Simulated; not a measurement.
`FC[SiH](F)[AlH2]` + H–F → `FC[SiH](F)F` + `[AlH3]` at 600 K and 1 bar (cleavage of the Si–Al bond).

Gas-phase electronic energies from the program, PBE0-D4/def2-TZVP geometries. CCSD(T)/CBS is the MP2 limit (def2-TZVPP, def2-QZVPP) plus CCSD(T) − MP2 in def2-TZVPP, frozen cores. This one scheme is used for every species. Each species was taken in one conformer, which may not be the lowest.

```tsv
species	CCSD(T)/CBS energy (Eh)	H − E (kJ/mol)	S (J/(mol·K))
`FC[SiH](F)[AlH2]`	-771.76241	211.4	476.2
H–F	-100.39570	42.3	194.0
`FC[SiH](F)F`	-628.43886	169.2	405.6
`[AlH3]`	-243.78045	74.2	242.3
```

H − E and S are ideal-gas, rigid-rotor, harmonic terms from PBE0-D4/def2-TZVP, for one conformer and one mirror image of each species. 1 Eh = 2625.50 kJ/mol, R = 8.31446 J/(mol·K).

**Question.** By hand: ΔE, ΔH, ΔS and ΔG.

**Answer.** ΔE = (-628.43886) + (-243.78045) − (-771.76241) − (-100.39570) = -0.06120 Eh = -160.7 kJ/mol. Δ(H − E) = 169.2 + 74.2 − 211.4 − 42.3 = -10.3, so ΔH = -171.0 kJ/mol. ΔS = 405.6 + 242.3 − 476.2 − 194.0 = -22.3 J/(mol·K). ΔG = -171.0 − 600 × (-22.3)/1000 = -157.6 kJ/mol.

**Question.** By hand: the equilibrium constant, and the temperature at which ΔG would vanish if ΔH and ΔS stayed fixed.

**Answer.** log₁₀ K = −ΔG/(RT ln 10) = 13.7. ΔG = 0 at ΔH/ΔS = 7668 K, far beyond where these terms or the molecules hold.

ΔH outweighs TΔS. A doubt of 5 kJ/mol in ΔE shifts log₁₀ K by 0.4 here. Other conformers and mirror images would add mixing entropy, several J/(mol·K) or more a flexible species. These are equilibria of isolated gas molecules and say nothing of rates. Largest T1 diagnostic: 0.012 (customary marks: 0.02 for closed shells, 0.045 for open ones).

Wall times of runs on species here (2 to 10 atoms): PBE0-D4/def2-TZVPP single point (4 runs), 0.15 to 3.5 s each; PBE0-D4/def2-TZVP relaxation (4 runs), 0.76 to 37 s each; MP2/def2-QZVPP single point (2 runs), 18 to 21 s each; CCSD(T)/def2-TZVPP single point (4 runs), 0.25 s to 2.5 min each. They ran on 2 to 4 threads of Arm Neoverse V1 or Arm Neoverse V2 (where recorded). Some hosts were shared with other jobs. The program was a development build.
